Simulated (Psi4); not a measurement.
The Psi4 input:
```
memory 2 GB

molecule mol {
0 1
B    -0.773072    0.038104   -0.006109
N     0.602765   -0.029710    0.004763
H    -1.389463   -0.957864   -0.026227
H    -1.288779    1.089872    0.005064
H     1.203192    0.777969    0.021946
H     1.121057   -0.892529   -0.003580
}

set {
  basis 6-311g**
  reference rhf
}

energy('dlpno-mp2')
print_variables()
```

What is the computed number of basis functions (DLPNO-MP2/6-311G** (Psi4))?

60

What is the computed MP2 correlation energy (DLPNO-MP2/6-311G**)?

-0.3173 Eh

What is the computed total energy (DLPNO-MP2/6-311G**)?

-81.8334 Eh
